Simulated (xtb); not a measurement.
HCl$_{2}$Si, charge +1, singlet, geometry from GFN2-xTB (a state made from the parent by changing its charge). Base run: GFN2-xTB in xtb.

Geometry (Å):
```xyz
4

Cl    -1.7094    -0.3238     0.0034
Si    -0.0068     0.5928     0.0086
Cl     1.7164    -0.2844    -0.0095
H     -0.0235     2.0404    -0.0157
```
Charge +1, spin multiplicity 1.
All else is at xtb's defaults.
Base energy -10.96982 Eh.

Variants of this job, named by their change:

```
change        ΔE vs base (mEh)  HOMO-LUMO gap (eV)  SCF cycles
------------  ----------------  ------------------  ----------
base                     0.000                4.45          14
acc = 0.0001             0.000                4.45          20
file = coord             0.000                4.45          14
gbsa = water               [?]                 [?]          15
etemp = 3000            -0.010                4.45          14
```

Question: What belongs in the gaps?

Answer: 
- gbsa = water, ΔE vs base (mEh): -82.583
- gbsa = water, HOMO-LUMO gap (eV): 4.39

ALPB and GBSA are two models with their own fitted parameters for each solvent, which aren't always the measured dielectric constant.
